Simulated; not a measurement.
Reactions of C$_{2}$H$_{6}$S, SMILES `CCS`.

Calculated with an electronic-structure code (gas phase, PBE0-D4/def2-TZVP geometries, no zero-point term in ΔE). CCSD(T)/CBS is the MP2 limit (def2-TZVPP, def2-QZVPP) plus CCSD(T) − MP2 in def2-TZVPP, frozen cores. This one scheme is used for every species, atoms too. DFT in def2-TZVPP. Open shells (•) are unrestricted, without spin–orbit coupling. Spin–orbit coupling would lower the free atoms: a little for C, S. For Sc outer-core shells are correlated without core-valence functions, so the limit isn't a true one: a few kJ/mol of doubt a bond, and 10 to 20 or more in all where bonds break to atoms. Scalar relativity is left out up to krypton. Each species was taken in one conformer, which may not be the lowest.

```csv
reaction,CCSD(T)/CBS(def2) (eV)
`CCS` + CH₃NH₂ → `CNCS` + CH₄,0.19
`CCS` + `CC` → `CCCC` + H₂S,?
`CCS` + `BS` → `BSCS` + CH₄,0.02
`CCS` + `CB(N)S` → `CSB(C)N` + CH₃SH,0.17
`CCS` → `CSC`,?
`CCS` → 2 C• + 6 H• + S•,33.40
`CCS` → `[CH2]` (triplet) + CH₃SH,4.56
`CCS` + `[NH2][Sc]([OH])[OH]` → `C[O][Sc]([NH2])[OH]` + CH₃SH,0.58
`CCS` + `OC(O)F` → `CCOC(O)F` + H₂S,?
```

Q: Fill in the missing values. (An estimate is asked.)

A: Computed: `CCS` + `CC` → `CCCC` + H₂S: -0.11 eV; `CCS` → `CSC`: +0.07 eV; `CCS` + `OC(O)F` → `CCOC(O)F` + H₂S: +0.28 eV.

Largest T1 diagnostic: 0.016, for `[NH2][Sc]([OH])[OH]`.

Wall-clock times of runs on species here: PBE0-D4/def2-TZVP vibrational analysis (16 runs), 1.7 s to 3.1 min each. They ran on 2 to 4 threads of various AMD EPYC, Arm Neoverse and Intel Xeon processors (where recorded), plus one NVIDIA H100 GPU for one of the runs. Some shared hosts and GPUs; development build.
